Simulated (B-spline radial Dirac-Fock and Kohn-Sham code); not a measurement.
**Form factor and incoherent scattering function of Ds¹⁰⁺**

System: darmstadtium as Ds¹⁰⁺ in the configuration [Rn] 5f14 (predicted ground configuration).

Level of theory: Dirac-Fock densities; a radial B-spline solver. f₀ is the Fourier transform of the spherical electron density, S the Waller-Hartree incoherent function, and s = sin θ/λ.

```tsv
s (Å⁻¹)	f₀	S
0	100.000	0.000
0.05	99.467	0.502
0.1	97.909	1.911
0.15	95.440	3.972
0.2	92.229	6.385
0.25	88.480	8.902
0.3	84.401	11.382
0.35	80.184	13.779
0.4	75.992	16.099
0.45	71.944	18.356
0.5	68.123	20.552
0.6	61.310	24.717
0.7	55.622	28.551
0.8	50.912	32.111
0.9	46.980	35.458
1	43.650	38.609
1.1	40.780	41.564
1.2	38.263	44.339
1.4	33.979	49.425
1.6	30.343	53.872
1.8	27.124	57.602
2	24.246	60.680
2.5	18.610	66.661
3	15.162	71.564
3.5	13.152	75.805
4	11.724	79.315
5	9.212	84.312
6	7.162	87.617
```

f₀ starts at the number of electrons, 100, and has fallen to half at s ≈ 0.82 Å⁻¹. The sum of ⟨r²⟩ over the electrons is 29.10 bohr².

Values without a named source are computed, but for edge energies of neutral atoms, which are taken from tables.
